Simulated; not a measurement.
Total energies of CdI2(tzH)2 (C4H6CdI2N6) from the program at PBE0-D4/def2-SVP, gas phase (1 Eh = 27.2114 eV = 2625.5 kJ/mol). The reference geometry is relaxed at PBE-D4/def2-SVP.

```csv
atom,x (Å),y (Å),z (Å)
Cd1,-1.131,-0.487,-1.576
I2,-0.819,1.335,-3.568
I3,-2.515,-2.772,-1.080
N4,-1.599,0.613,0.488
C5,-2.515,0.180,1.405
C6,-2.547,1.117,2.425
N7,-1.632,2.051,2.034
N8,-1.059,1.746,0.865
H9,-3.061,-0.760,1.254
H10,-3.122,1.193,3.353
H11,-1.358,2.915,2.510
N12,1.181,-0.793,-1.072
C13,2.208,-0.313,-1.833
C14,3.388,-0.756,-1.254
N15,2.966,-1.475,-0.174
N16,1.633,-1.498,-0.063
H17,2.012,0.306,-2.718
H18,4.442,-0.625,-1.513
H19,3.529,-1.978,0.517
```

| state | geometry | energy (Eh) |
| --- | --- | --- |
| charge 0 singlet | reference | -1246.89029 |
| charge 1 doublet | reference | -1246.60481 |
| charge -1 doublet | reference | -1246.87869 |
| free Cd atom (singlet) | – | -167.73406 |
| free I atom (doublet) | – | -297.68435 |
| free N atom (quartet) | – | -54.47898 |
| free C atom (triplet) | – | -37.76066 |
| free H atom (doublet) | – | -0.50029 |

In the def2 sets Cd, I take a core potential; there is no spin–orbit coupling.

Q: Work out the vertical ionisation energy to the doublet.

A: E(charge 1 doublet) − E(charge 0 singlet) = -1246.60481 − (-1246.89029) = 0.28548 Eh = 7.77 eV. For comparison, −ε of the highest occupied level is 6.06 eV at this level, 1.71 eV less.

Q: Work out the vertical electron affinity, to the doublet.

A: E(charge 0 singlet) − E(charge -1 doublet) = -1246.89029 − (-1246.87869) = -0.01160 Eh = -0.32 eV; negative, so the extra electron isn't bound. The basis lacks diffuse functions, which makes affinities too small.

Q: Give the fundamental gap IE − EA, the Mulliken electronegativity (IE + EA)/2 and the hardness (IE − EA)/2.

A: From the values in Eh: IE − EA = 0.28548 − (-0.01160) = 0.29708 Eh = 8.08 eV; (IE + EA)/2 = 3.73 eV; (IE − EA)/2 = 4.04 eV. The HOMO–LUMO gap of the same run is 4.90 eV, 3.18 eV smaller than the fundamental gap.

Q: What is the binding energy per atom against free atoms?

A: Atoms: 1 × (-167.73406) + 2 × (-297.68435) + 6 × (-54.47898) + 4 × (-37.76066) + 6 × (-0.50029) = -1244.02102 Eh. Binding: -1244.02102 − (-1246.89029) = 2.86927 Eh = 78.08 eV, or 4.11 eV for each of 19 atoms (no zero-point energy, no counterpoise term).

At PBE0-D4/def2-SVP the highest occupied level of the charge -1 doublet lies above zero (up to 1.83 eV). By energy differences it is unbound by 0.32 eV (vertical, to the charge 0 singlet, at PBE0-D4/def2-SVP) and held by the finite basis.

Cost: 3 timed runs behind this (PBE0-D4/def2-SVP single point; inputs of 19 atoms) took 13 to 62 s of wall time each, on 6 threads of Intel Xeon at 2.5 GHz. Launch command: `dft run in.yaml --threads 6 --pin off --events-out ev --progress --plain --max-ram 7833MiB`. The hosts were shared, and the program was a development build.
